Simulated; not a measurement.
C₃H₁₀Si, singlet: a nudged elastic band.

Input (in.yaml):

```yaml
crystal:
  periodic: [false, false, false]
  atoms:
    - {symbol: Si, position_ang: [1.320685, 0.783354, 1.017174]}
    - {symbol: C, position_ang: [-0.024252, -0.523942, 0.890464]}
    - {symbol: C, position_ang: [-1.094840, -0.266785, -0.169783]}
    - {symbol: C, position_ang: [-0.555018, -0.255466, -1.590116]}
    - {symbol: H, position_ang: [-1.590741, 0.687614, 0.038690]}
    - {symbol: H, position_ang: [0.708910, 2.137791, 1.122988]}
    - {symbol: H, position_ang: [2.229110, 0.781700, -0.161503]}
    - {symbol: H, position_ang: [2.149093, 0.542768, 2.230199]}
    - {symbol: H, position_ang: [-0.488509, -0.595879, 1.880468]}
    - {symbol: H, position_ang: [0.457099, -1.493286, 0.713421]}
    - {symbol: H, position_ang: [-1.872407, -1.033908, -0.087391]}
    - {symbol: H, position_ang: [0.169725, 0.549058, -1.741312]}
    - {symbol: H, position_ang: [-1.357915, -0.115920, -2.317303]}
    - {symbol: H, position_ang: [-0.050838, -1.196999, -1.826097]}
basis:
  gaussian: {orbitals: def2-SVP}
hamiltonian: {xc: {name: CAM-B3LYP}, dispersion: d4}
neb:
  images: 7
  climbing: false
  max_iterations: 40
  initial_path: idpp
  optimiser: fire
  final_atoms:
    - {symbol: Si, position_ang: [1.190496, 1.709207, 1.026205]}
    - {symbol: C, position_ang: [-0.492141, -1.471340, 0.703545]}
    - {symbol: C, position_ang: [-1.096407, -0.809753, -0.274225]}
    - {symbol: C, position_ang: [-0.565789, -0.651130, -1.656225]}
    - {symbol: H, position_ang: [-0.105979, 2.131130, 0.439039]}
    - {symbol: H, position_ang: [0.962882, 1.022565, 2.321449]}
    - {symbol: H, position_ang: [1.899136, 0.806473, 0.084992]}
    - {symbol: H, position_ang: [2.029155, 2.915604, 1.258822]}
    - {symbol: H, position_ang: [-0.930954, -1.550391, 1.691259]}
    - {symbol: H, position_ang: [0.465350, -1.959402, 0.548531]}
    - {symbol: H, position_ang: [-2.054374, -0.335115, -0.069793]}
    - {symbol: H, position_ang: [0.396653, -1.152075, -1.775074]}
    - {symbol: H, position_ang: [-0.435293, 0.406884, -1.905456]}
    - {symbol: H, position_ang: [-1.262636, -1.062557, -2.393167]}
```

Command:

```bash
dft run in.yaml --threads 4 --pin off --events-out ev --progress --plain --max-ram 9574MiB
```

The run's output:

```
Functional definition: CAM-B3LYP
  name "CAM-B3LYP"
  cite "Yanai, Tew & Handy, Chem. Phys. Lett. 393, 51 (2004) doi:10.1016/j.cplett.2004.06.011"
  cite "Iikura, Tsuneda, Yanai & Hirao, J. Chem. Phys. 115, 3540 (2001) doi:10.1063/1.1383587"
  cite "Becke, Phys. Rev. A 38, 3098 (1988) doi:10.1103/PhysRevA.38.3098"
  cite "Lee, Yang & Parr, Phys. Rev. B 37, 785 (1988) doi:10.1103/PhysRevB.37.785"
  cite "Vosko, Wilk & Nusair, Can. J. Phys. 58, 1200 (1980) doi:10.1139/p80-159"
  parameter alpha = 0.19
  parameter beta = 0.46
  parameter omega = 0.33/bohr
  parameter ac = 0.81
  # Exact exchange under (alpha + beta erf(omega r))/r, Becke's under what is left of 1/r.
  exchange = (1 - alpha - beta)*b88_x + beta*b88_x_sr(omega) + alpha*exact_x + beta*exact_x_lr(omega)
  correlation = (1 - ac)*vwn5_c + ac*lyp_c
1220 factors; integrals over basis functions are off by at most 3.8e-4 eV
438 factors; integrals over basis functions are off by at most 6.0e-7 eV
mean field evaluation 1: about -11140.1286 eV, gradient 4.4e1 eV
mean field evaluation 2: about -11140.6778 eV, gradient 4.2e1 eV
mean field evaluation 4: about -11145.0025 eV, gradient 1.1e0 eV
mean field evaluation 8: about -11145.0175 eV, gradient 1.4e-2 eV
mean field -11145.01747363 eV, -409.5718377918 hartree, gradient 3.0e-5 eV, S^2 0.000000; 0 other end points of the search recorded, 0 dependent functions left out
the calculation of the forces begins
reference -11145.01759862 eV, -409.5718423850 hartree; 21, 21 occupied and 89, 89 virtual orbitals, 1220 factors
1220 factors; integrals over basis functions are off by at most 8.6e-4 eV
438 factors; integrals over basis functions are off by at most 8.2e-7 eV
mean field evaluation 16: about -11141.3121 eV, gradient 3.1e1 eV
mean field -11143.78187514 eV, -409.5264303846 hartree, gradient 2.5e-5 eV, S^2 0.000000; 0 other end points of the search recorded, 0 dependent functions left out
the calculation of the forces begins
reference -11143.78201036 eV, -409.5264353541 hartree; 21, 21 occupied and 89, 89 virtual orbitals, 1220 factors
WARN: NEB end point (image 0): max|allowed force component| = 2.310e-1 eV/Å (the criterion of neb.relax_end_points is 1.000e-2). That is over neb.f_tol: it is no minimum, so the barrier can be far off. Relax it first
WARN: NEB end point (image 8): max|allowed force component| = 3.100e-1 eV/Å (the criterion of neb.relax_end_points is 1.000e-2). That is over neb.f_tol: it is no minimum, so the barrier can be far off. Relax it first
1220 factors; integrals over basis functions are off by at most 7.9e-4 eV
438 factors; integrals over basis functions are off by at most 6.5e-7 eV
mean field evaluation 32: about -11143.9452 eV, gradient 1.5e0 eV
mean field -11143.96401692 eV, -409.5331239718 hartree, gradient 4.2e-5 eV, S^2 0.000000; 0 other end points of the search recorded, 0 dependent functions left out
the calculation of the forces begins
reference -11143.96414431 eV, -409.5331286533 hartree; 21, 21 occupied and 89, 89 virtual orbitals, 1220 factors
1220 factors; integrals over basis functions are off by at most 1.1e-3 eV
438 factors; integrals over basis functions are off by at most 7.6e-7 eV
mean field -11141.89504327 eV, -409.4570905925 hartree, gradient 5.3e-5 eV, S^2 0.000000; 0 other end points of the search recorded, 0 dependent functions left out
the calculation of the forces begins
reference -11141.89517569 eV, -409.4570954589 hartree; 21, 21 occupied and 89, 89 virtual orbitals, 1220 factors
1220 factors; integrals over basis functions are off by at most 4.7e-4 eV
438 factors; integrals over basis functions are off by at most 8.1e-7 eV
mean field evaluation 64: about -11139.6533 eV, gradient 3.4e-1 eV
mean field -11139.66748254 eV, -409.3752292453 hartree, gradient 5.5e-5 eV, S^2 0.000000; 0 other end points of the search recorded, 0 dependent functions left out
the calculation of the forces begins
reference -11139.66761823 eV, -409.3752342322 hartree; 21, 21 occupied and 89, 89 virtual orbitals, 1220 factors
1220 factors; integrals over basis functions are off by at most 5.6e-4 eV
438 factors; integrals over basis functions are off by at most 8.0e-7 eV
mean field evaluation 96: about -11138.3300 eV, gradient 1.3e-5 eV
mean field -11138.33004866 eV, -409.3260794572 hartree, gradient 1.3e-5 eV, S^2 0.000000; 0 other end points of the search recorded, 0 dependent functions left out
the calculation of the forces begins
reference -11138.33018414 eV, -409.3260844360 hartree; 21, 21 occupied and 89, 89 virtual orbitals, 1220 factors
1220 factors; integrals over basis functions are off by at most 8.7e-4 eV
438 factors; integrals over basis functions are off by at most 7.9e-7 eV
mean field -11139.48527186 eV, -409.3685331266 hartree, gradient 1.5e-5 eV, S^2 0.000000; 0 other end points of the search recorded, 0 dependent functions left out
the calculation of the forces begins
reference -11139.48540716 eV, -409.3685380987 hartree; 21, 21 occupied and 89, 89 virtual orbitals, 1220 factors
1220 factors; integrals over basis functions are off by at most 1.0e-3 eV
438 factors; integrals over basis functions are off by at most 8.1e-7 eV
mean field evaluation 128: about -11141.5224 eV, gradient 4.9e-5 eV
mean field -11141.52241189 eV, -409.4433966419 hartree, gradient 4.9e-5 eV, S^2 0.000000; 0 other end points of the search recorded, 0 dependent functions left out
the calculation of the forces begins
reference -11141.52254642 eV, -409.4434015858 hartree; 21, 21 occupied and 89, 89 virtual orbitals, 1220 factors
1220 factors; integrals over basis functions are off by at most 1.1e-3 eV
438 factors; integrals over basis functions are off by at most 8.1e-7 eV
mean field -11143.13867430 eV, -409.5027931900 hartree, gradient 2.9e-5 eV, S^2 0.000000; 0 other end points of the search recorded, 0 dependent functions left out
the calculation of the forces begins
reference -11143.13880888 eV, -409.5027981357 hartree; 21, 21 occupied and 89, 89 virtual orbitals, 1220 factors
NEB iter   1: max|band force component| = 4.267e0 eV/Å  barrier→ = 6.6538 eV  barrier← = 5.3995 eV  Δτ_max = 0.0649 Å  (229 SCF iters)
NEB iter   2: max|band force component| = 3.316e0 eV/Å  barrier→ = 6.4999 eV  barrier← = 5.2455 eV  Δτ_max = 0.1134 Å  (196 SCF iters)
NEB iter   3: max|band force component| = 3.055e0 eV/Å  barrier→ = 6.2552 eV  barrier← = 5.0008 eV  Δτ_max = 0.0481 Å  (196 SCF iters)
NEB iter   4: max|band force component| = 2.337e0 eV/Å  barrier→ = 6.1249 eV  barrier← = 4.8706 eV  Δτ_max = 0.0828 Å  (183 SCF iters)
NEB iter   5: max|band force component| = 2.369e0 eV/Å  barrier→ = 5.9001 eV  barrier← = 4.6457 eV  Δτ_max = 0.0346 Å  (187 SCF iters)
NEB iter   6: max|band force component| = 1.710e0 eV/Å  barrier→ = 5.7748 eV  barrier← = 4.5205 eV  Δτ_max = 0.0653 Å  (184 SCF iters)
NEB iter   7: max|band force component| = 2.730e0 eV/Å  barrier→ = 5.5590 eV  barrier← = 4.3046 eV  Δτ_max = 0.0411 Å  (185 SCF iters)
NEB iter   8: max|band force component| = 1.316e0 eV/Å  barrier→ = 5.4381 eV  barrier← = 4.1837 eV  Δτ_max = 0.0227 Å  (179 SCF iters)
NEB iter   9: max|band force component| = 1.317e0 eV/Å  barrier→ = 5.3282 eV  barrier← = 4.0739 eV  Δτ_max = 0.0452 Å  (173 SCF iters)
NEB iter  10: max|band force component| = 1.313e0 eV/Å  barrier→ = 5.1146 eV  barrier← = 3.8602 eV  Δτ_max = 0.0679 Å  (184 SCF iters)
NEB iter  11: max|band force component| = 1.252e0 eV/Å  barrier→ = 4.7924 eV  barrier← = 3.5380 eV  Δτ_max = 0.0903 Å  (185 SCF iters)
NEB iter  12: max|band force component| = 1.067e0 eV/Å  barrier→ = 4.3871 eV  barrier← = 3.1328 eV  Δτ_max = 0.1091 Å  (185 SCF iters)
NEB iter  13: max|band force component| = 1.116e0 eV/Å  barrier→ = 3.9338 eV  barrier← = 2.6795 eV  Δτ_max = 0.1195 Å  (184 SCF iters)
NEB iter  14: max|band force component| = 1.089e0 eV/Å  barrier→ = 3.5138 eV  barrier← = 2.2594 eV  Δτ_max = 0.1257 Å  (184 SCF iters)
NEB iter  15: max|band force component| = 1.002e0 eV/Å  barrier→ = 3.1376 eV  barrier← = 1.8832 eV  Δτ_max = 0.1271 Å  (183 SCF iters)
NEB iter  16: max|band force component| = 1.397e0 eV/Å  barrier→ = 3.0193 eV  barrier← = 1.7649 eV  Δτ_max = 0.0376 Å  (183 SCF iters)
NEB iter  17: max|band force component| = 1.725e0 eV/Å  barrier→ = 3.0165 eV  barrier← = 1.7622 eV  Δτ_max = 0.0114 Å  (175 SCF iters)
NEB iter  18: max|band force component| = 9.362e-1 eV/Å  barrier→ = 2.9849 eV  barrier← = 1.7305 eV  Δτ_max = 0.0137 Å  (162 SCF iters)
NEB iter  19: max|band force component| = 1.059e0 eV/Å  barrier→ = 2.9904 eV  barrier← = 1.7361 eV  Δτ_max = 0.0018 Å  (163 SCF iters)
NEB iter  20: max|band force component| = 8.931e-1 eV/Å  barrier→ = 2.9858 eV  barrier← = 1.7314 eV  Δτ_max = 0.0033 Å  (137 SCF iters)
NEB iter  21: max|band force component| = 7.635e-1 eV/Å  barrier→ = 2.9791 eV  barrier← = 1.7247 eV  Δτ_max = 0.0042 Å  (139 SCF iters)
NEB iter  22: max|band force component| = 7.269e-1 eV/Å  barrier→ = 2.9742 eV  barrier← = 1.7198 eV  Δτ_max = 0.0055 Å  (143 SCF iters)
NEB iter  23: max|band force component| = 6.783e-1 eV/Å  barrier→ = 2.9728 eV  barrier← = 1.7184 eV  Δτ_max = 0.0012 Å  (147 SCF iters)
NEB iter  24: max|band force component| = 6.678e-1 eV/Å  barrier→ = 2.9719 eV  barrier← = 1.7175 eV  Δτ_max = 0.0024 Å  (128 SCF iters)
NEB iter  25: max|band force component| = 6.471e-1 eV/Å  barrier→ = 2.9704 eV  barrier← = 1.7160 eV  Δτ_max = 0.0035 Å  (130 SCF iters)
NEB iter  26: max|band force component| = 6.165e-1 eV/Å  barrier→ = 2.9686 eV  barrier← = 1.7143 eV  Δτ_max = 0.0046 Å  (140 SCF iters)
NEB iter  27: max|band force component| = 5.766e-1 eV/Å  barrier→ = 2.9667 eV  barrier← = 1.7124 eV  Δτ_max = 0.0056 Å  (139 SCF iters)
NEB iter  28: max|band force component| = 5.285e-1 eV/Å  barrier→ = 2.9645 eV  barrier← = 1.7102 eV  Δτ_max = 0.0065 Å  (140 SCF iters)
NEB iter  29: max|band force component| = 4.734e-1 eV/Å  barrier→ = 2.9618 eV  barrier← = 1.7074 eV  Δτ_max = 0.0081 Å  (136 SCF iters)
NEB iter  30: max|band force component| = 4.268e-1 eV/Å  barrier→ = 2.9580 eV  barrier← = 1.7036 eV  Δτ_max = 0.0099 Å  (139 SCF iters)
NEB iter  31: max|band force component| = 4.036e-1 eV/Å  barrier→ = 2.9533 eV  barrier← = 1.6989 eV  Δτ_max = 0.0118 Å  (145 SCF iters)
NEB iter  32: max|band force component| = 3.739e-1 eV/Å  barrier→ = 2.9478 eV  barrier← = 1.6935 eV  Δτ_max = 0.0136 Å  (145 SCF iters)
NEB iter  33: max|band force component| = 3.412e-1 eV/Å  barrier→ = 2.9413 eV  barrier← = 1.6870 eV  Δτ_max = 0.0150 Å  (146 SCF iters)
NEB iter  34: max|band force component| = 3.083e-1 eV/Å  barrier→ = 2.9330 eV  barrier← = 1.6786 eV  Δτ_max = 0.0158 Å  (148 SCF iters)
NEB iter  35: max|band force component| = 2.721e-1 eV/Å  barrier→ = 2.9230 eV  barrier← = 1.6687 eV  Δτ_max = 0.0186 Å  (150 SCF iters)
NEB iter  36: max|band force component| = 2.593e-1 eV/Å  barrier→ = 2.9111 eV  barrier← = 1.6567 eV  Δτ_max = 0.0213 Å  (156 SCF iters)
NEB iter  37: max|band force component| = 2.736e-1 eV/Å  barrier→ = 2.8960 eV  barrier← = 1.6416 eV  Δτ_max = 0.0236 Å  (160 SCF iters)
NEB iter  38: max|band force component| = 2.941e-1 eV/Å  barrier→ = 2.8774 eV  barrier← = 1.6231 eV  Δτ_max = 0.0251 Å  (161 SCF iters)
NEB iter  39: max|band force component| = 3.084e-1 eV/Å  barrier→ = 2.8530 eV  barrier← = 1.5986 eV  Δτ_max = 0.0253 Å  (168 SCF iters)
NEB iter  40: max|band force component| = 2.749e-1 eV/Å  barrier→ = 2.8221 eV  barrier← = 1.5677 eV  Δτ_max = 0.0032 Å  (167 SCF iters)
Error: NEB band did not converge after 40 iterations: max|band force component| = 2.75e-1 eV/Å (threshold 5.0e-2); raise `neb.max_iterations` in a new run, which can start from the last band evaluated (`neb.initial_path`, with `crystal.atoms` and `neb.final_atoms` set to its first and last images), add images, or start from endpoints closer to local minima. Where this run's directory can be resumed (`checkpoint.write`), a resume goes on for up to `neb.max_iterations` more; to start a new run from the last band, take its images' positions from the `neb_iteration` event of iteration 40 (`data.images[].positions_ang`), in the event stream of the run that computed that iteration (not this run's, if it was resumed behind it). With `checkpoint.write`, `steps/00-neb/state/checkpoint.json` in the run directory holds the last saved band, under `neb.evaluated.images[].positions_ang` (a band under a hybrid functional on support functions is neither saved nor resumed: `neb.initial_path` says where its path is): check the last entry of `neb.iterations` there, which is earlier than 40 if that iteration was not saved or its write failed. If the band's step has no `state` directory and holds `state.next`, a write was cut short, and the file is under `state.next` instead (behind a loss of power it can be under `state.prev`)
a run's events are kept only if it was started with --events-out <file>, and are in that file

[the SCF lines of later steps are left out]
```

Hardware: 4 CPU threads of an Intel Xeon Platinum 8259CL, shared host. Wall time about 9.4 min.


The run did not converge within its limit.